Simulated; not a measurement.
Q: Method: scalar-relativistic Kohn-Sham, PBE, spin-polarised, spherical densities, finite nucleus; open shells are filled with parallel spins first (spin-orbit coupling, left out, can overturn this in heavy ions); Fermi nuclear charge, rms radius of each element as measured or else 0.836 A^(1/3) + 0.57 fm; computed with a radial shooting solver on a logarithmic mesh with Libxc functionals. Response by self-consistent Sternheimer equations with the Hartree and adiabatic LDA kernel, the relativistic mass of each level held fixed and spin-orbit coupling left out. For heavy and open-shell atoms this level of theory can miss by tens of per cent. Rank Os, Xe, Xe+, Lu, Sc, Pt+, Bk (NIST ground configurations) by static dipole polarisability, largest first.

A: Lu 149.9, Bk 133.0, Sc 118.8, Os 53.66, Xe 28.92, Xe+ 18.31, Pt+ 16.32 bohr^3.

Timing: 7 timed runs behind this took 0.8 to 5.5 s of wall time each (median 2 s), on one thread (processor not recorded).
